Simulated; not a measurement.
Charge is removed step by step from the 3d level of the barium ion Ba+, starting from [Xe] 6s1. Code: a radial shooting solver on a logarithmic mesh with Libxc functionals. Model: scalar-relativistic Kohn-Sham, BLYP, spin-unpolarised, spherical densities, finite nucleus; Fermi nuclear charge, rms radius 4.8378 fm. At the starting occupation the eigenvalue is -770.52 eV. Estimate the energy to remove one whole electron from this level, the eigenvalue at the end, and how far E(n) bends from a straight line.

Answer. Delta-SCF 796.89 eV; final eigenvalue -825.24 eV; the deviation from the straight line is -6.835 eV at 0.5 electron removed, the largest on the grid computed. Slater's transition state (half an electron removed) gives 797.55 eV. Integrating minus the eigenvalue over the occupation (Janak's theorem) gives 797.66 eV. In this scalar-relativistic scheme the density is built from large components alone, so the theorem holds only approximately. The mean slope of the eigenvalue, de/dn, is 54.7 eV per electron.

Timing: 11 timed runs behind this took 0.15 to 0.16 s of wall time each (median 0.16 s), on one thread (processor not recorded).
